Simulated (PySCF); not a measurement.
H2MoO4, charge +2, singlet, at a GFN2-xTB geometry of the parent state (such geometries of metal compounds can be far from the true shape) (a state made from the parent by changing its charge) (core potentials on Mo); DF-B3LYP/def2-SVP (PySCF).

The PySCF input:
```python
from pyscf import gto, scf, dft

mol = gto.M(
    atom='''
Mo    0.04556687    0.00083011    0.00560237
O     1.10220482    0.78882640   -0.97552653
O     0.86074293   -0.75306665    1.21686762
O    -0.81590576   -1.20963679   -0.94058850
H    -1.09733612   -1.94764307   -1.49061800
O    -1.06225200    1.17542170    0.70967220
H    -1.49479228    1.90042130    1.17192022
''',
    basis='def2-svp',
    ecp={'Mo': 'def2-svp'},
    charge=2,
    verbose=4,
)

mf = dft.RKS(mol)
mf.xc = 'b3lyp'
mf = mf.density_fit(auxbasis='def2-universal-jkfit')
mf.kernel()
```

Question: Write the output that PySCF gives for this input, abridged.

Answer: 
```
PySCF version 2.14.0

[INPUT] verbose = 4
[INPUT] num. atoms = 7
[INPUT] num. electrons = 46
[INPUT] charge = 2
[INPUT] spin (= nelec alpha-beta = 2S) = 0
[INPUT] symmetry False subgroup None
[INPUT] Mole.unit = angstrom
[INPUT] Symbol           X                Y                Z      unit          X                Y                Z       unit  Magmom
[...]
nuclear repulsion = 233.920959577169
number of shells = 41
number of NR pGTOs = 167
number of NR cGTOs = 97
basis = def2-svp
ecp = {'Mo': 'def2-svp'}

******** <class 'pyscf.df.df_jk.DFRKS'> ********
method = DFRKS
initial guess = minao
damping factor = 0
level_shift factor = 0
DIIS = <class 'pyscf.scf.diis.CDIIS'>
diis_start_cycle = 1
diis_space = 8
diis_damp = 0
SCF conv_tol = 1e-09
SCF conv_tol_grad = None
SCF max_cycles = 50
direct_scf = False
XC library pyscf.dft.libxc version 7.1.2
    S. Lehtola, C. Steigemann, M. J. T. Oliveira, and M. A. L. Marques,  SoftwareX 7, 1–5 (2018)
XC functionals = b3lyp
    P. J. Stephens, F. J. Devlin, C. F. Chabalowski, and M. J. Frisch,  J. Phys. Chem. 98, 11623 (1994)
radial grids:
    Treutler-Ahlrichs [JCP 102, 346 (1995); DOI:10.1063/1.469408] (M4) radial grids

becke partition: Becke, JCP 88, 2547 (1988); DOI:10.1063/1.454033
pruning grids: <function nwchem_prune>
grids dens level: 3
symmetrized grids: False
atomic radii adjust function: <function treutler_atomic_radii_adjust>
small_rho_cutoff = 0
Set gradient conv threshold to 3.16228e-05
Initial guess from minao.
tot grids = 98384
******** <class 'pyscf.df.df.DF'> ********
auxbasis = def2-universal-jkfit
init E= -362.860467484351
[...]
cycle= 1 E= -368.712403142171  delta_E= -5.85  |g|= 1.33  |ddm|= 3.64
[...]
cycle= 2 E= -360.78355034927  delta_E= 7.93  |g|= 5.87  |ddm|= 4.43
[...]
cycle= 3 E= -368.481511390831  delta_E= -7.7  |g|= 1.73  |ddm|= 3.92
[...]
cycle= 4 E= -368.120967692965  delta_E= 0.361  |g|= 1.94  |ddm|= 2.33
[...]
cycle= 5 E= -369.00134762905  delta_E= -0.88  |g|= 0.576  |ddm|= 2.05
[...]
cycle= 6 E= -368.444713007897  delta_E= 0.557  |g|= 1.51  |ddm|= 1.99
[...]
cycle= 7 E= -368.487686768878  delta_E= -0.043  |g|= 1.45  |ddm|= 0.0543
[...]
cycle= 8 E= -368.469586311395  delta_E= 0.0181  |g|= 1.48  |ddm|= 0.0231
[...]
cycle= 9 E= -368.517106562312  delta_E= -0.0475  |g|= 1.41  |ddm|= 0.0605
[...]
cycle= 10 E= -369.030040111454  delta_E= -0.513  |g|= 0.447  |ddm|= 1.97
[...]
cycle= 11 E= -369.054993152461  delta_E= -0.025  |g|= 0.363  |ddm|= 0.379
[...]
cycle= 12 E= -369.086618197889  delta_E= -0.0316  |g|= 0.202  |ddm|= 0.396
[...]
cycle= 13 E= -369.0959271371  delta_E= -0.00931  |g|= 0.128  |ddm|= 0.344
[...]
cycle= 14 E= -369.094020707267  delta_E= 0.00191  |g|= 0.159  |ddm|= 0.181
[...]
cycle= 15 E= -369.090353511116  delta_E= 0.00367  |g|= 0.206  |ddm|= 0.116
[...]
cycle= 16 E= -369.087339018697  delta_E= 0.00301  |g|= 0.237  |ddm|= 0.0293
[...]
cycle= 17 E= -369.096135601974  delta_E= -0.0088  |g|= 0.127  |ddm|= 0.0889
[...]
cycle= 18 E= -369.099168612223  delta_E= -0.00303  |g|= 0.0509  |ddm|= 0.058
[...]
cycle= 19 E= -369.099837233112  delta_E= -0.000669  |g|= 0.00724  |ddm|= 0.058
[...]
cycle= 20 E= -369.09987841071  delta_E= -4.12e-05  |g|= 0.0132  |ddm|= 0.0489
[...]
cycle= 21 E= -369.099936281899  delta_E= -5.79e-05  |g|= 0.0019  |ddm|= 0.0186
[...]
cycle= 22 E= -369.099993185687  delta_E= -5.69e-05  |g|= 0.00175  |ddm|= 0.0477
[...]
cycle= 23 E= -369.100024452593  delta_E= -3.13e-05  |g|= 0.00184  |ddm|= 0.0282
[...]
cycle= 24 E= -369.100097145725  delta_E= -7.27e-05  |g|= 0.00153  |ddm|= 0.0731
[...]
cycle= 25 E= -369.10018586616  delta_E= -8.87e-05  |g|= 0.00397  |ddm|= 0.12
[...]
cycle= 26 E= -369.100166995083  delta_E= 1.89e-05  |g|= 0.00594  |ddm|= 0.027
[...]
cycle= 27 E= -369.100230821241  delta_E= -6.38e-05  |g|= 0.00747  |ddm|= 0.128
[...]
cycle= 28 E= -369.100244859124  delta_E= -1.4e-05  |g|= 0.00337  |ddm|= 0.00684
[...]
cycle= 29 E= -369.100239228501  delta_E= 5.63e-06  |g|= 0.00717  |ddm|= 0.0164
[...]
cycle= 30 E= -369.100273039636  delta_E= -3.38e-05  |g|= 0.00335  |ddm|= 0.0705
[...]
cycle= 31 E= -369.100286642953  delta_E= -1.36e-05  |g|= 0.00301  |ddm|= 0.0578
[...]
cycle= 32 E= -369.100290843505  delta_E= -4.2e-06  |g|= 0.00323  |ddm|= 0.0279
[...]
cycle= 33 E= -369.100291989167  delta_E= -1.15e-06  |g|= 0.003  |ddm|= 0.00548
[...]
cycle= 34 E= -369.100293970617  delta_E= -1.98e-06  |g|= 0.00335  |ddm|= 0.0216
[...]
cycle= 35 E= -369.100293793934  delta_E= 1.77e-07  |g|= 0.00174  |ddm|= 0.0208
[...]
cycle= 36 E= -369.100297674462  delta_E= -3.88e-06  |g|= 0.00309  |ddm|= 0.0689
[...]
cycle= 37 E= -369.100298945585  delta_E= -1.27e-06  |g|= 0.002  |ddm|= 0.0038
[...]
cycle= 38 E= -369.100299000087  delta_E= -5.45e-08  |g|= 0.00178  |ddm|= 0.00402
[...]
cycle= 39 E= -369.100299716643  delta_E= -7.17e-07  |g|= 0.000293  |ddm|= 0.00192
[...]
cycle= 40 E= -369.100300183356  delta_E= -4.67e-07  |g|= 0.000502  |ddm|= 0.0149
[...]
cycle= 41 E= -369.100300404764  delta_E= -2.21e-07  |g|= 0.000241  |ddm|= 0.00902
[...]
cycle= 42 E= -369.100300451752  delta_E= -4.7e-08  |g|= 0.000176  |ddm|= 0.00347
[...]
cycle= 43 E= -369.100300472317  delta_E= -2.06e-08  |g|= 0.000142  |ddm|= 0.0022
[...]
cycle= 44 E= -369.100300483584  delta_E= -1.13e-08  |g|= 6.52e-05  |ddm|= 0.00128
[...]
cycle= 45 E= -369.10030049024  delta_E= -6.66e-09  |g|= 4.71e-05  |ddm|= 0.00141
[...]
cycle= 46 E= -369.100300492853  delta_E= -2.61e-09  |g|= 3.52e-05  |ddm|= 0.000855
[...]
cycle= 47 E= -369.100300494076  delta_E= -1.22e-09  |g|= 1.42e-05  |ddm|= 0.000491
[...]
cycle= 48 E= -369.10030049391  delta_E= 1.66e-10  |g|= 9.47e-06  |ddm|= 0.000127
[...]
Extra cycle  E= -369.10030049307  delta_E= 8.4e-10  |g|= 6.44e-05  |ddm|= 7.3e-05
converged SCF energy = -369.10030049307
```
